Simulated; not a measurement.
A set of 12 reactions (substitution), with CCSD(T)/CBS values in kJ/mol:

| reaction | ΔE |
| --- | --- |
| `OC[SiH2]P` + HCl → `P[SiH2]CCl` + H₂O | -44.6 |
| `C[SiH2][CH2][SbH2]` + `C=N` → `C=NC[SiH2]C` + `[SbH3]` | 48.2 |
| `[SiH3][CH2][InH][SiH3]` + `BO` → `BOC[SiH3]` + `[SiH3][InH2]` | 110.9 |
| `O=[C]([SiH3])[AlH][OH]` + `O[SiH3]` → `O=C([SiH3])O[SiH3]` + `[OH][AlH2]` | -50.2 |
| `C[SiH2][CH2][AlH][F]` + H–F → `F[CH2][AlH][F]` + `C[SiH3]` | 142.9 |
| `C=C(C)C(=C)Cl` + H₂Te → `C=C(C)[TeH]` + `C=CCl` | 23.1 |
| `C[SiH2][CH2][AlH][F]` + H₂S → `[F][AlH][CH2]S` + `C[SiH3]` | 73.9 |
| `[SiH3]/N=C\N[SiH3]` + `C=N` → `C=N/C=N/[SiH3]` + `N[SiH3]` | 7.2 |
| `Ic1cccs1` + HBr → `Brc1cccs1` + HI | 17.8 |
| `C[SiH2][CH2][SbH2]` + H₂S → `S[CH2][SbH2]` + `C[SiH3]` | 65.4 |
| `O[SiH]1C=C1[SeH]` + H–F → `O[SiH]1C=C1F` + H₂Se | 58.7 |
| `C[SiH2][CH2][AlH][F]` + `C=NC(=N)O` → `C=NC(=N)OC` + `[F][AlH][CH2][SiH3]` | 86.3 |

Isolated molecules relaxed with PBE0-D4/def2-TZVP; ΔE leaves out vibrations. CCSD(T)/CBS adds triple-zeta CCSD(T) − MP2 to the extrapolated MP2 energy (def2 sets, frozen cores). This one scheme is used for every species. Double bonds are as drawn, so ΔE can hold a change between cis and trans. Functionals use def2-TZVPP. Elements past krypton have def2 core potentials. For Br, I, In, Sb, Se, Te outer-core shells are correlated without core-valence functions, which leaves a few kJ/mol of doubt a bond. Scalar relativity is left out up to krypton. One conformer a species, not always the lowest.

(1) Give the mean, mean absolute and largest difference (level minus CCSD(T)/CBS, kJ/mol) for: PBE-D4, r2SCAN-D4, PBE0-D4, ωB97X-V, B2PLYP, r2SCAN, MP2/def2-TZVPP, SCS-MP2/def2-TZVPP, CCSD/def2-TZVPP, HF/def2-QZVPP, SCS-MP2/def2-QZVPP, HF/CBS(def2), MP2/CBS(def2), CCSD/CBS(def2). (Estimate.)

The largest T1 diagnostic in the set is 0.016, for `O=C([SiH3])O[SiH3]` (customary mark 0.02).

CCSD(T)/CBS is a level of theory with its own doubt, and the functionals carry their triple-zeta basis error, so these figures describe this set and don't rank the functionals.

Answers

(1) The program gave:
```csv
level,mean,mean absolute,largest
PBE-D4,-4.9,8.1,-16.4
r2SCAN-D4,-4.1,7.8,-15.1
PBE0-D4,-3.3,6.7,-13.7
ωB97X-V,-7.5,9.9,-20.1
B2PLYP,-6.3,7.7,-18.2
r2SCAN,-5.0,8.1,-15.6
MP2/def2-TZVPP,2.2,4.0,12.1
SCS-MP2/def2-TZVPP,-2.5,3.3,-6.0
CCSD/def2-TZVPP,-2.9,4.7,-8.2
HF/def2-QZVPP,-13.3,15.1,-34.8
SCS-MP2/def2-QZVPP,-1.4,2.3,4.3
HF/CBS(def2),-13.3,15.1,-34.8
MP2/CBS(def2),4.1,6.3,16.4
CCSD/CBS(def2),-1.0,1.4,-3.4
```

Wall-clock times of runs on species here (2 to 14 atoms): PBE-D4/def2-TZVPP single point (40 runs), 0.2 to 4.2 s each; r2SCAN-D4/def2-TZVPP single point (40 runs), 0.45 to 8 s each; wB97X-V/def2-TZVPP single point (40 runs), 0.4 to 14 s each; PBE0-D4/def2-TZVP relaxation (40 runs), 0.6 s to 3.2 min each; MP2/def2-QZVPP single point (25 runs), 4.3 to 54 s each; PBE0-D4/def2-TZVP vibrational analysis (37 runs), 0.8 s to 4.5 min each. They ran on 2 to 4 threads of various AMD EPYC, Arm Neoverse and Intel Xeon processors (where recorded). Some hosts were shared, and the program was a development build.
